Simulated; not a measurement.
`O[SiH2]N[SiH2]Cl` + `BC(=O)CO` → `O[SiH2]N[SiH](O)Cl` + `BC(C)=O`  (redistribution)

Isolated molecules relaxed with PBE0-D4/def2-TZVP; ΔE leaves out vibrations. CCSD(T)/CBS adds triple-zeta CCSD(T) − MP2 to the extrapolated MP2 energy (def2 sets, frozen cores). DFT in def2-TZVPP. One conformer a species, not always the lowest. Close contacts that the SMILES don't draw, and that count in the energies: O···B 1.73 Å in `BC(=O)CO`; O···B 1.75 Å in `BC(C)=O`.

```csv
level,ΔE (kJ/mol)
PBE-D4,-179.8
ωB97X-V,-182.6
ωB97M-V,-188.9
PBE,-177.9
r2SCAN,-193.6
SCS-MP2/def2-TZVPP,-189.2
HF/def2-QZVPP,-185.2
HF/CBS(def2),-185.3
```

Task: What does CCSD(T)/CBS give? (Best estimate.)

Result: The calculation gave: -190.5 kJ/mol. The listed levels differ from it by 10.7, 7.9, 1.6, 12.6, -3.1, 1.3, 5.3, 5.2 kJ/mol.

Largest T1 diagnostic among the species: 0.017.

The D4 term adds −3.1 kJ/mol with B3LYP and −1.7 kJ/mol with PBE0; it sums over pairs of atoms, weighted by their polarisabilities, and B3LYP, whose exchange is more repulsive, gets the larger term.

B3LYP here is the variant with VWN-RPA as its local correlation; programs differ in this.

CCSD(T)/CBS has its own doubt, a few kJ/mol and more with outer-core shells, so smaller differences from it don't rank the levels.

Wall times of runs on species here (9 to 12 atoms): PBE0-D4/def2-TZVPP single point (4 runs), 2 to 3.9 s each on 2 to 4 threads, plus one NVIDIA H100 GPU for one of the runs; PBE0-D4/def2-TZVP vibrational analysis (2 runs), 78 s to 3.2 min each on 2 threads. They ran on various AMD EPYC, Arm Neoverse and Intel Xeon processors. The hosts and some GPUs were shared, and the program was a development build.
